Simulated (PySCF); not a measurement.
Ligands exchanged one at a time, Ga OCH3-C2H5. Gas-phase values, no solvent. One relaxed conformer stands for each flexible species; it need not be the lowest. Strings in code marks are SMILES.

Computed with PBE0-D3(BJ)/def2-TZVP // PBE0-D3(BJ)/def2-SVP (PySCF). Excitations are Tamm–Dancoff values on a coarser integration grid. The basis has no diffuse functions, so Rydberg states are missing or too high.

| species | S1 oscillator strength | T1 excitation (TDA) (eV) | LUMO (eV) |
|---|---|---|---|
| 0 of 3 OCH3 replaced by C2H5 (`C[O][Ga]([O]C)[O]C`) | 0.000 | [?] | -0.67 |
| 1 of 3 OCH3 replaced by C2H5 (`C[CH2][Ga]([O]C)[O]C`) | [?] | [?] | -0.03 |
| 2 of 3 OCH3 replaced by C2H5 (`C[CH2][Ga]([O]C)[CH2]C`) | 0.000 | 4.99 | -0.27 |
| 3 of 3 OCH3 replaced by C2H5 (`C[CH2][Ga]([CH2]C)[CH2]C`) | 0.000 | 4.58 | -0.52 |

### Question
Complete the blanks.

### Answer

- 0 of 3 OCH3 replaced by C2H5 (`C[O][Ga]([O]C)[O]C`), T1 excitation (TDA) (eV): 5.27
- 1 of 3 OCH3 replaced by C2H5 (`C[CH2][Ga]([O]C)[O]C`), S1 oscillator strength: 0.000
- 1 of 3 OCH3 replaced by C2H5 (`C[CH2][Ga]([O]C)[O]C`), T1 excitation (TDA) (eV): 5.60
